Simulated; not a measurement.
Molecular dynamics of C3H8BNO

Input file:

```yaml
crystal:
  periodic: [false, false, false]
  atoms:
    - { symbol: B, position_ang: [-2.204875, 1.662936, 0.033521] }
    - { symbol: "N", position_ang: [-1.647752, 0.436485, -0.374124] }
    - { symbol: C, position_ang: [-0.436554, -0.14818, 0.141077] }
    - { symbol: O, position_ang: [0.589203, -0.063091, -0.916896] }
    - { symbol: C, position_ang: [1.823896, -0.636832, -0.621911] }
    - { symbol: C, position_ang: [2.211271, -1.222571, 0.52899] }
    - { symbol: H, position_ang: [-1.663285, 2.27545, 0.917716] }
    - { symbol: H, position_ang: [-3.213192, 2.047562, -0.497653] }
    - { symbol: H, position_ang: [-2.069042, -0.094192, -1.139718] }
    - { symbol: H, position_ang: [-0.568496, -1.215936, 0.403221] }
    - { symbol: H, position_ang: [-0.106797, 0.415776, 1.029459] }
    - { symbol: H, position_ang: [2.476298, -0.542593, -1.492857] }
    - { symbol: H, position_ang: [3.220767, -1.628603, 0.606735] }
    - { symbol: H, position_ang: [1.575657, -1.315411, 1.41124] }
magnetization:
  spin_polarized: true
basis:
  gaussian: { orbitals: "6-31G" }
hamiltonian:
  xc: pbe
  dispersion: d4
md:
  timestep: 0.5
  n_steps: 348
  ensemble: nvt_nose_hoover
  temperature: 1500.0
  initial_velocities: maxwell_boltzmann
  seed: 674851
  nose_hoover: { tau: 50.0, chain_length: 1 }
```

Launched with:

```bash
$ dft run input.yaml --threads 2 --pin off --max-ram 3072MiB --backend cpu --events-out ev --progress --plain --runs-dir out
```

It starts from a relaxed structure.

Output, in part (step lines, the closing report, with atoms numbered from 0):

```
md step     0: t =     0.00 fs  T =  1500.0 K  F+E_penalty+E_count = -7443.16646982 eV  E_kin = 2.326680 eV  conserved = -7440.83978984 eV  (29 SCF iters)
[... lines left out ...]
Total energy: -7439.01083773 eV, -273.3786059440 hartree
Atom 0 at    -2.492919     1.763944     0.118966 Å, force     1.201333     0.122998     1.004190 eV/Å
Atom 1 at    -1.858566     0.649838    -0.390606 Å, force     3.275778    -1.955060    -0.848679 eV/Å
Atom 2 at    -0.470182    -0.117429     0.092744 Å, force    -5.783983    -4.742388   -10.127591 eV/Å
Atom 3 at     0.650559    -0.157882    -1.062688 Å, force     1.212435    -0.951439     2.646024 eV/Å
Atom 4 at     2.041125    -0.921411    -0.529351 Å, force    -2.573178     1.732397    -7.826636 eV/Å
Atom 5 at     2.492236    -1.179149     0.654286 Å, force    -2.129624     2.471709     0.226573 eV/Å
Atom 6 at    -1.772971     2.417004     0.810342 Å, force    -0.314817     0.445825     0.597598 eV/Å
Atom 7 at    -3.641752     1.859537    -0.054215 Å, force    -0.855216     0.590399    -0.491015 eV/Å
Atom 8 at    -2.177032     0.209721    -1.257614 Å, force    -0.286446    -0.515594     0.300572 eV/Å
Atom 9 at    -0.999562    -1.172888     0.138099 Å, force     1.881538     1.615022     0.651297 eV/Å
Atom 10 at    -0.110711     0.350311     0.812874 Å, force     3.181179     4.156862     7.530577 eV/Å
Atom 11 at     2.636584    -1.165649    -1.637671 Å, force    -2.095285     0.295502     3.193963 eV/Å
Atom 12 at     3.077532    -1.969559     0.571793 Å, force     3.896689    -3.488961     0.926571 eV/Å
Atom 13 at     2.148851    -0.622709     1.461262 Å, force    -0.610403     0.222730     2.216557 eV/Å
Dipole moment:     0.236171    -0.489865     0.121359 e Å
```

The steps, from the saved trajectory:

```tsv
time (fs)	T (K)	potential energy less start (eV)	conserved less start (meV/atom)
0	1500	0.000	0.00
5.5	659	1.318	0.64
11	1129	0.599	0.23
16.5	686	1.333	0.74
22	916	1.013	0.62
27.5	724	1.380	0.62
33	826	1.290	0.88
38.5	719	1.559	0.80
44	822	1.498	1.00
49.5	754	1.758	1.15
55	795	1.824	1.35
60.5	852	1.932	1.15
66	1006	1.850	1.18
71.5	1045	2.053	1.29
77	1052	2.244	1.48
82.5	1455	1.956	1.24
88	1214	2.597	1.68
93.5	1727	2.192	1.12
99	1379	3.046	1.87
104.5	2413	1.860	0.90
110	1525	3.625	1.99
115.5	1862	3.489	1.58
121	1615	4.248	2.36
126.5	2717	2.897	1.47
132	2169	4.128	1.97
137.5	2236	4.325	2.43
143	1787	5.309	2.94
148.5	3181	3.368	1.21
154	2292	4.940	2.08
159.5	3402	3.286	1.02
165	2838	4.185	1.99
170.5	2498	4.658	1.91
```

All steps were run. The conserved energy stayed within 3.6 meV per atom of its start (net change 2.1 meV per atom), so it drifts slowly, within what a short run tolerates. The mean temperature of the second half is 47 % above the set value. A run of 0.17 ps of so small a system gives no equilibrium averages. Limits of this set-up: no polarisation functions.

The same pairs are bonded in the first frame and the last. Pairs count as bonded within 1.25 times the sum of covalent radii (0.12 Å more for H–H).

Last frame:

```xyz
14
Properties=species:S:1:pos:R:3
B -2.493 1.764 0.119
N -1.859 0.650 -0.391
C -0.470 -0.117 0.093
O 0.651 -0.158 -1.063
C 2.041 -0.921 -0.529
C 2.492 -1.179 0.654
H -1.773 2.417 0.810
H -3.642 1.859 -0.054
H -2.177 0.210 -1.258
H -1.000 -1.173 0.138
H -0.111 0.350 0.813
H 2.637 -1.166 -1.638
H 3.078 -1.970 0.572
H 2.149 -0.623 1.461
```

Time of the run: 17 min on 2 threads of Arm Neoverse V1 (shared host), peak memory 0.17 GiB.
